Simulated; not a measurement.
FH5SSi2, SMILES `F[SiH2][SiH2]S`. Charge 0, multiplicity 1.

```xyz
9

F     0.434    1.415   -1.575
Si    0.395    1.299    0.030
Si    0.057   -0.961    0.548
S    -1.619   -1.665   -0.586
H     1.677    1.841    0.552
H    -0.733    2.134    0.517
H    -0.332   -1.122    1.973
H     1.284   -1.764    0.295
H    -1.163   -1.178   -1.753
```

(1) What are the harmonic wavenumbers in cm⁻¹ at PBE0-D4/def2-TZVP (finite differences of forces, unscaled)? (An estimate is asked.)

(2) Is this a minimum?

(3) Give the ideal-gas thermochemistry at 298.15 K and 1 bar (rigid rotor, harmonic oscillator; point group C1, symmetry number 1).

(4) And at 400, 500, 600, 800 and 1000 K?

(5) Rotational constants (cm⁻¹)?

## Answers

(1) The calculation gave: 43, 94, 188, 202, 401, 413, 516, 539, 622, 721, 761, 831, 847, 886, 924, 948, 2205, 2217, 2228, 2234, 2704.

(2) Yes, all 21 modes are real.

(3) Zero-point energy 122.8 kJ/mol; H(298) − E = 144.2 kJ/mol; entropy 357.5 J/(mol·K), of which translation 167.7, rotation 115.3, vibration 74.4; G(298) − E = 37.6 kJ/mol. Modes under 100 cm⁻¹ are hindered rotations or soft bends, so the harmonic entropy is rough.

(4) 
| T (K) | H − E (kJ/mol) | S (J/mol/K) | G − E (kJ/mol) |
| --- | --- | --- | --- |
| 400 | 156.2 | 392.1 | -0.6 |
| 500 | 169.6 | 421.9 | -41.3 |
| 600 | 184.1 | 448.3 | -84.9 |
| 800 | 215.7 | 493.6 | -179.2 |
| 1000 | 249.8 | 531.7 | -281.8 |

(5) 0.1833, 0.05798, 0.04781.

Wall-clock times of runs on this molecule (9 atoms): PBE0-D4/def2-TZVP relaxation, 61 s; PBE0-D4/def2-TZVP vibrational analysis, 2.8 min. They ran on 2 threads of Arm Neoverse V1. The hosts were shared, so the times are rough. The program was a development build.
